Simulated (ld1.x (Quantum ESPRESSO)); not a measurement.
Transferability test, TM semilocal potential for fermium (Fm)

ld1.x (Quantum ESPRESSO) 7.5 input, shortened:

```
&input
   title='Fm', zed=100., rel=1, dft='PBE', iswitch=3,
   config='[Rn] 5f12 6d0 7s1 7p0'
 /
 &inputp
   pseudotype=1, tm=.true., lloc=0,
   nlcc=.true., new_core_ps=.true., rcore=1.10
 /
4
6P  2  1   6.00   0.00  2.65  2.65  0.0
6D  3  2   0.00   0.00  2.20  2.20  0.0
5F  4  3  12.00   0.00  1.50  1.50  0.0
7S  1  0   1.00   0.00  3.10  3.10  0.0
 &test
   configts(1)='5f12 6p6 6d0 7s1 7p0'
 /
```

Energies are relative to the spin-unpolarised reference configuration 5f12 6p6 6d0 7s1 7p0; without spin polarisation the order of configurations can differ from experiment. Not all tests gave a result: 1 of 7 tests not solved or not reliable. Left out of the table: 5f12 6p6 6d0 7s0 7p2 (solver errors, printed error -7.7 eV).

```json
{"valence configuration": "5f12 6p6 6d0 7s0 7p0", "charge": "+2", "ΔE all-electron (eV)": "12.632", "error AE − PS (meV)": "-16"}
{"valence configuration": "5f11 6p6 6d0 7s0 7p0", "charge": "+3", "ΔE all-electron (eV)": "39.800", "error AE − PS (meV)": "+170"}
{"valence configuration": "5f12 6p6 6d0 7s1.5 7p0", "charge": "+0.5", "ΔE all-electron (eV)": "-4.058", "error AE − PS (meV)": "+2.8"}
{"valence configuration": "5f13 6p6 6d0 7s0 7p0", "charge": "+1", "ΔE all-electron (eV)": "-0.357", "error AE − PS (meV)": "-115"}
{"valence configuration": "5f11 6p6 6d1 7s2 7p0", "charge": "0", "ΔE all-electron (eV)": "-0.356", "error AE − PS (meV)": "-34"}
```

What are ΔE and the potential's error for 5f12 6p6 6d0 7s2 7p0?

ΔE = -6.735 eV all-electron; the error (AE − PS) is +4.4 meV.

These tests converged, but a pseudo level misses the all-electron one widely, so the file describes the atom poorly there or has found another state: 5f11 6p6 6d0 7s0 7p0: empty 7p by 12.0 eV.

Run time: the run behind this needed 2 s of wall time on one thread (processor not recorded).
